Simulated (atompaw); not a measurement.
**Building the PAW (atompaw) potential for nickel (Ni) (LDA (PW92), scalar-relativistic).**

Ni (Z = 28), PAW, made with atompaw 4.2.0.5 (LDA (PW92), scalar-relativistic). Core [Ne], reference 3s2 3p6 3d8 4s1 4p0 (charge +1). Waves: 3s (bound); 4s (bound); 3p (bound); 4p (bound, empty); 3d (bound); 3d channel at 0.65 Ry; 4f channel at 0.05 Ry. Local part: troulliermartins scheme with l = 4 at 0 Ry, radius 1.15 bohr. Core correction: smooth core density matched at 1.05 bohr. Augmentation charge: besselshape compensation charge, radius 1.00 bohr; PAW radius 1.25 bohr; waves and projectors: bloechl.

All-electron outer shells of the reference configuration (LDA (PW92), scalar-relativistic, ld1.x):

| shell | level (eV) | outermost node (bohr) | outermost maximum (bohr) |
| --- | --- | --- | --- |
| 2p | -853.21 | – | 0.16 |
| 3s | -119.69 | 0.30 | 0.64 |
| 3p | -80.46 | 0.27 | 0.65 |
| 3d | -18.26 | – | 0.63 |
| 4s | -13.51 | 0.92 | 2.10 |
| 4p | -7.79 | 1.00 | 2.67 |

Calculated quality:

```
Cutoffs needed                                           : 120 Ry and 160 Ry (the cutoffs (Ry, on a coarse ladder) from which the occupation-weighted sum of valence levels, in a spherical-Bessel basis at the reference potential, stays within 10 and 1 mRy of its value at 400 Ry)
Ghost test                                               : no extra level below or beside the all-electron valence levels (s, p, d, f tested) (spherical-Bessel basis up to 400 Ry, 20 bohr box)
Lowest eigenvalue of the overlap operator                : 0.53 (s channel)
Overlap eigenvalues printed by atompaw (projector basis) : 0.000421, 0.433, 1.16, 5.24, 6.87, 20.3, 21.6
Share of each valence orbital outside the PAW sphere     : 3s 5 %, 4s 95 %, 3p 8 %, 4p 97 %, 3d 25 %
```

Generation and tests took about 4 s on one core of a shared server CPU.
